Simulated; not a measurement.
Results of a calculation; reference values are marked as such.
Question: Species: Hs IX. Configuration: [Rn] 5f14. Level of theory: scalar-relativistic Kohn-Sham, r2SCAN, spin-polarised, spherical densities, finite nucleus; meta-GGA in the generalised Kohn-Sham scheme; Fermi nuclear charge, rms radius 5.97 fm (estimated from 0.836 A^(1/3) + 0.57 fm) (a radial shooting solver on a logarithmic mesh with Libxc functionals). Some entries of the table are withheld. Estimate them.

| orbital | occ. | eigenvalue (Ry) | <1/r> (bohr^-1) | <r^2> (bohr^2) |
|---|---|---|---|---|
| 1s | 2 | (1) | 170.6 | 0.0001598 |
| 2s | 2 | -2572.697 | 40.33 | 0.002333 |
| 2p | 6 | -1983.786 | 29.85 | 0.002341 |
| 3s | 2 | -689.1800 | 14.52 | 0.01509 |
| 3p | 6 | -530.7695 | 11.66 | 0.01763 |
| 3d | 10 | -426.6568 | 10.55 | 0.01499 |
| 4s | 2 | -198.6704 | (2) | 0.06764 |
| 4p | 6 | -147.2206 | 5.278 | (3) |
| 4d | 10 | -107.3764 | 4.732 | 0.09042 |
| 4f | 14 | (4) | 4.376 | 0.08288 |
| 5s | 2 | -55.16223 | 2.972 | 0.2673 |
| 5p | 6 | -38.36897 | 2.470 | 0.3527 |
| 5d | 10 | -24.11357 | 2.103 | 0.4588 |
| 6s | 2 | -15.47474 | 1.338 | 1.139 |
| 6p | 6 | -10.96822 | 1.067 | (5) |
| 5f | 14 | -10.94044 | 1.650 | 0.7201 |

Answer: 
(1) 1s eigenvalue (Ry): -12818.81
(2) 4s <1/r> (bohr^-1): 6.351
(3) 4p <r^2> (bohr^2): 0.08375
(4) 4f eigenvalue (Ry): -69.30601
(5) 6p <r^2> (bohr^2): 1.665

The calculation behind this took 0.29 s on one thread (processor not recorded).
